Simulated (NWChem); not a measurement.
Species: C2H5AlFN; SMILES of its parts CC#N.[F][AlH2]

```xyz
10

Al    -0.5802     1.5244     0.0002
H     -1.3504     1.6594    -1.3906
H     -1.3495     1.6588     1.3915
F      1.0216     2.0537     0.0000
C      0.2649    -3.0412     0.0005
C     -0.0051    -1.6212    -0.0005
N     -0.2164    -0.4897    -0.0007
H      0.4249    -3.3882     1.0315
H      1.1664    -3.2457    -0.5946
H     -0.5871    -3.5817    -0.4362
```
Atoms are numbered in this order, from 1.

All runs: NWChem. The geometry was optimised at PBE0/def2-SVP.

For level N12/def2-SVP:

```
Quantity                     Result
---------------------------  ------
highest occupied level (eV)   -5.69
orbital gap (eV)               3.80
```

**Question.** What are these values for level B3LYP/def2-SVP?

**Answer.** 
| Property | Value |
|---|---|
| highest occupied level (eV) | -6.94 |
| orbital gap (eV) | 5.71 |
